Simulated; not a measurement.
Ideal-gas functions of ClH$_{4}$NOSSi, SMILES `N[Si](O)(S)Cl` at 600 K and 1 bar, from a frequency run at PBE0-D4/def2-TZVP.

Molar mass 129.64 g/mol, point group C1 (symmetry number 1), electronic degeneracy 1, moments of inertia 174.96, 274.945, 310.817 u Å². Harmonic wavenumbers (cm⁻¹, unscaled): 119, 140, 205, 245, 269, 284, 293, 339, 354, 482, 562, 746, 829, 845, 866, 983, 1569, 2714, 3613, 3715, 3912.

Use S(trans) = R[1.5 ln M + 2.5 ln T − 1.1517]; rotational temperatures θ = 24.2544 K / I; S(rot) = R[ln(√π/σ · √(T³/θAθBθC)) + 1.5]; for each mode x = 1.438777 ν̃/T, S = R[x/(eˣ − 1) − ln(1 − e⁻ˣ)] and H = RT x/(eˣ − 1); 1 cm⁻¹ = 0.0119627 kJ/mol; R = 8.31446 J/(mol·K).

**Question.** By hand: the entropy, in J/(mol·K).

**Answer.** Translation 184.1. Rotation: θ = 0.1386, 0.0882, 0.078 K, giving 125.9. Vibration, mode by mode: 18.77, 17.43, 14.30, 12.86, 12.10, 11.67, 11.42, 10.26, 9.92, 7.56, 6.44, 4.51, 3.85, 3.73, 3.59, 2.88, 0.94, 0.09, 0.01, 0.01, 0.01, in all 152.3. Electronic 0.0. Sum 462.3 J/(mol·K).

**Question.** By hand: H − E and G − E in kJ/mol, counted from the electronic energy.

**Answer.** Zero-point energy ½ × 23084 × 0.0119627 = 138.1; thermal vibration 46.0; translation, rotation and pV give 4 RT = 20.0. H − E = 204.1 kJ/mol, and G − E = 204.1 − 600 × 462.3/1000 = -73.3 kJ/mol.

Vibration gives 33 % of the entropy, 36.2 J/(mol·K) of it from the modes under 150 cm⁻¹: soft modes count most, and the harmonic formula is weakest for them. The sum counts one conformer and one mirror image; others add a mixing term.

Wall-clock times of runs on this molecule (9 atoms): PBE0-D4/def2-TZVP relaxation, 17 s; PBE0-D4/def2-TZVP vibrational analysis, 48 s. They ran on 4 threads of AMD EPYC 9R45. The hosts were shared, and the program was a development build.
